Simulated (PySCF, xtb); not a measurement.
Ga(F)(Cl)2(SH2) (Cl2FGaH2S), SMILES S.[F][Ga]([Cl])[Cl] (of its parts, which are bonded in the computed structure), neutral, multiplicity 1.

GFN2-xTB run with xtb 6.7.1 at its own geometry gives an orbital gap of 4.90 eV and a dipole moment of 2.81 D.

Geometry: B3LYP-D3(BJ)/def2-SVP. A frequency run showed that this geometry is not a minimum. The structure was generated by enumeration; whether it is a known compound was not checked.

### Question
What does ωB97X/def2-TZVP (PySCF) give? (Estimate from the structure and the level; the computed values follow.)

### Answer
gap 12.43 eV (levels -11.46 and 0.97 eV), dipole 4.57 D.
